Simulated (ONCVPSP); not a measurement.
**Building the ONCV potential for francium (PBE, scalar-relativistic).**

ONCVPSP 4.0.1 input, shortened (lines: element, Z, core and valence counts, functional; n l f; lmax; l rc ep ncon nbas qcut; lloc lpopt rc5 dvloc0; l nproj debl; icmod fcfact rcfact), PBE, scalar-relativistic:

```
  Fr 87.00   13    4        4      upf
    1    0    2.00
    2    0    2.00
    2    1    6.00
    3    0    2.00
    3    1    6.00
    3    2   10.00
    4    0    2.00
    4    1    6.00
    4    2   10.00
    4    3   14.00
    5    0    2.00
    5    1    6.00
    5    2   10.00
    6    0    2.00
    6    1    6.00
    7    0    0.75
    7    1    0.25
    2
    0    3.10    0.00    3    6    3.80
    1    3.90    0.00    4    8    4.00
    2    3.10    0.26    4    8    3.50
    2    5    3.10    0.00
    0    3    2.20
    1    3    0.40
    2    0    2.30
    3    2.00    1.50
```

In the d channel the program set the typed energies aside and used 0.050 Ha.

All-electron outer shells of the reference configuration (PBE, scalar-relativistic, ld1.x):

```
shell  level (eV)  outermost node (bohr)  outermost maximum (bohr)
   5d      -58.01                   0.47                      0.90
   6s      -28.85                   0.88                      1.58
   6p      -12.59                   1.01                      1.93
   7s       -2.38                   2.12                      4.52
   7p       -0.80                   2.80                      7.09
```

(1) Estimate the cutoffs (Ha) at which the residual kinetic energy of the hardest occupied pseudo-wave falls to 1 and 0.1 mHa per electron.

(2) Does the potential have ghost states?

(3) Tests: 6s2 6p6 7s1 7p0; 6s2 6p6 7s0 7p0; 6s2 6p6 7s0.5 7p0; 6s1 6p6 7s1 7p0. Which has the largest error in its energy relative to the reference configuration, and how large is it?

## Answers

(1) 3.8 Ha and 5.3 Ha.

(2) No bound ghost flagged; no localised positive-energy state flagged.

(3) 6s1 6p6 7s1 7p0, with -223 meV (all-electron minus pseudo) on +32.92 eV.

Timing: the ONCVPSP run behind this took 9.2 s on one thread (processor not recorded).
